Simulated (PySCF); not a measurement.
C₄H₃N₂, SMILES [c]1cncnc1, multiplicity 2. Atoms are numbered in the order given.

```xyz
9

C      0.0000     0.0000     1.3753
C      0.0000     1.2101     0.6967
N      0.0000     1.2040    -0.6561
C      0.0000     0.0000    -1.2462
N      0.0000    -1.2040    -0.6561
C      0.0000    -1.2101     0.6967
H      0.0000     2.1925     1.2010
H      0.0000     0.0000    -2.3522
H      0.0000    -2.1925     1.2010
```
Charge 0, spin multiplicity 2.

Geometry: PBE-D3(BJ)/def2-SVP. The isomer is the one that the SMILES or the coordinates give; other isomers of the formula were not compared.

Two levels are set side by side: PBE/pcH-1 (PySCF) and PBE0/pcH-1 (PySCF). Contact hyperfine couplings, same geometry. Differences are taken from unrounded values.

```json
[
 {"quantity": "A(iso) of 13C, atom C1 (MHz)", "PBE": "343.3"},
 {"quantity": "A(iso) of 13C, atom C2 (MHz)", "PBE": "9.5"},
 {"quantity": "A(iso) of 14N, atom N3 (MHz)", "PBE": "-1.1"},
 {"quantity": "A(iso) of 13C, atom C4 (MHz)", "PBE": "11.8"},
 {"quantity": "A(iso) of 14N, atom N5 (MHz)", "PBE": "-1.1"},
 {"quantity": "A(iso) of 13C, atom C6 (MHz)", "PBE": "9.5"},
 {"quantity": "A(iso) of 1H, atom H7 (MHz)", "PBE": "22.0"},
 {"quantity": "A(iso) of 1H, atom H8 (MHz)", "PBE": "31.2"},
 {"quantity": "A(iso) of 1H, atom H9 (MHz)", "PBE": "22.0"}
]
```

These are the PBE values. What does PBE0 give? (Estimate from the structure and the level; the computed values follow.)


```tsv
quantity	PBE0	PBE minus PBE0
A(iso) of 13C, atom C1 (MHz)	405.4	-62.1
A(iso) of 13C, atom C2 (MHz)	8.7	0.9
A(iso) of 14N, atom N3 (MHz)	-1.3	0.2
A(iso) of 13C, atom C4 (MHz)	2.6	9.3
A(iso) of 14N, atom N5 (MHz)	-1.3	0.2
A(iso) of 13C, atom C6 (MHz)	8.7	0.9
A(iso) of 1H, atom H7 (MHz)	24.0	-2.0
A(iso) of 1H, atom H8 (MHz)	22.5	8.6
A(iso) of 1H, atom H9 (MHz)	24.0	-2.0
```

Rough cost on one machine, each run with all the roots and properties that it gave: PBE0 against PBE within a factor of 2.
